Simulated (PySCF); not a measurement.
C2H4O, charge +1, doublet, geometry from GFN2-xTB (a state made from the parent by changing its charge; the spin is typed, not shown lowest); MP2/3-21G run with PySCF.

Starting point, a job that works:

Input for PySCF:
```python
from pyscf import gto, scf, mp

mol = gto.M(
    atom='''
C    -1.15332845    0.22873427   -0.18527312
C     0.27729634    0.19081530    0.15774678
O     1.16644125   -0.55433048    0.03938238
H    -1.37120334    1.06562582   -0.85770610
H    -1.76983092    0.37599697    0.70787272
H    -1.41263762   -0.72324370   -0.67049510
H     0.47833444    1.19896736    0.67042739
''',
    basis='3-21g',
    charge=1,
    spin=1,
    verbose=4,
)

mf = scf.UHF(mol)
mf.kernel()

pt = mp.MP2(mf)
pt.kernel()
print('E(MP2) = %.10f' % pt.e_tot)
mf.analyze()
```

It converges to -151.99176 Eh.

Edit:
```diff
 mf = scf.UHF(mol)
+mf.max_cycle = 3
 mf.kernel()
```

Q: Predict the outcome of the edited job.

A: max_cycle is too small for the SCF. The run doesn't converge: `SCF not converged.`.

Edit:
```diff
 mf = scf.UHF(mol)
+mf.max_cycles = 200
+mf.conv_tol = 1e-2
 mf.kernel()
```

Q: What happens when this is run?

A: mf.max_cycles is no attribute (max_cycle is), and conv_tol is loose. The run ends without an error, but with the wrong result: -152.00470 Eh against -151.99176 Eh for the correct input (-8.12 kcal/mol). Signs: <S^2> 0.77 in place of 0.79; MP2 correlation energy -0.2943 Eh in place of -0.2746 Eh.

Edit:
```diff
-H    -1.41263762   -0.72324370   -0.67049510
+H    -1.19222483    0.08593757   -0.25805642
```

Q: What does the program do after this edit?

A: Atom 6 was placed far too close to atom 1. The run ends without an error, but with the wrong result: -142.13444 Eh against -151.99176 Eh for the correct input (9.86 Eh). Signs: nuclear repulsion 87.89 Eh in place of 70.44 Eh; MP2 correlation energy -0.2833 Eh in place of -0.2746 Eh.

Edit:
```diff
-H    -1.41263762   -0.72324370   -0.67049510
```

Q: What does the program do after this edit?

A: The line of atom 6 (H) was lost. The program stops before any SCF cycle: `RuntimeError: Electron number 22 and spin 1 are not consistent`.
